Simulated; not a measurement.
The numbers below are computed, except where a source is named.
Ds, configuration [Rn] 5f14 6d9 7s1 (a chosen configuration; the ground configuration is not known).

Code: a radial shooting solver on a logarithmic mesh with Libxc functionals. Model: non-relativistic Kohn-Sham, PBE, spin-polarised, spherical densities, point nucleus; open shells are filled with parallel spins first (spin-orbit coupling, left out, can overturn this in heavy ions); relativity is left out, which matters for an element this heavy.

Energy parts (eV):
total: -1067512.46
kinetic: 1067333.95
electron-nucleus: -2531381.62
Hartree: 412416.64
exchange-correlation: -15881.43

Orbitals (lengths in bohr, moments of r in powers of bohr; r(max) is where P^2 peaks):
| orbital | occ. | eigenvalue (eV) | <1/r> | r(max) |
|---|---|---|---|---|
| 1s up | 1 | -145588.3 | 109.4 | 0.009122 |
| 1s down | 1 | -145588.3 | 109.4 | 0.009122 |
| 2s up | 1 | -26184.63 | 26.15 | 0.04912 |
| 2s down | 1 | -26184.59 | 26.15 | 0.04912 |
| 2p up | 3 | -25483.32 | 26.20 | 0.03793 |
| 2p down | 3 | -25483.29 | 26.20 | 0.03793 |
| 3s up | 1 | -7004.741 | 10.46 | 0.1313 |
| 3s down | 1 | -7004.723 | 10.46 | 0.1313 |
| 3p up | 3 | -6647.787 | 10.44 | 0.1226 |
| 3p down | 3 | -6647.770 | 10.44 | 0.1226 |
| 3d up | 5 | -5980.407 | 10.41 | 0.09483 |
| 3d down | 5 | -5980.382 | 10.41 | 0.09483 |
| 4s up | 1 | -1948.299 | 4.909 | 0.2799 |
| 4s down | 1 | -1948.273 | 4.909 | 0.2799 |
| 4p up | 3 | -1773.161 | 4.843 | 0.2753 |
| 4p down | 3 | -1773.133 | 4.843 | 0.2753 |
| 4d up | 5 | -1443.940 | 4.718 | 0.2612 |
| 4d down | 5 | -1443.907 | 4.718 | 0.2612 |
| 4f up | 7 | -980.2089 | 4.538 | 0.2145 |
| 4f down | 7 | -980.1780 | 4.538 | 0.2145 |
| 5s up | 1 | -462.0714 | 2.410 | 0.5498 |
| 5s down | 1 | -462.0133 | 2.410 | 0.5498 |
| 5p up | 3 | -386.1721 | 2.327 | 0.5587 |
| 5p down | 3 | -386.1139 | 2.327 | 0.5587 |
| 5d up | 5 | -248.5663 | 2.149 | 0.5778 |
| 5d down | 5 | -248.5027 | 2.149 | 0.5779 |
| 5f up | 7 | -74.1421 | 1.799 | 0.6207 |
| 5f down | 7 | -74.0390 | 1.800 | 0.6207 |
| 6s up | 1 | -68.1446 | 1.068 | 1.123 |
| 6s down | 1 | -67.7047 | 1.070 | 1.122 |
| 6p up | 3 | -44.0756 | 0.9691 | 1.199 |
| 6p down | 3 | -43.5677 | 0.9714 | 1.198 |
| 6d up | 5 | -8.0552 | 0.6995 | 1.466 |
| 6d down | 4 | -7.3472 | 0.7040 | 1.461 |
| 7s up | 1 | -4.0425 | 0.3369 | 3.019 |
| 7s down | 0 | -3.2073 | 0.3334 | 3.039 |

The highest occupied level is 7s up at -4.043 eV. Virial ratio -V/T = 2.00017.

Cost: the calculation behind this needed 5.3 s on one thread (processor not recorded).
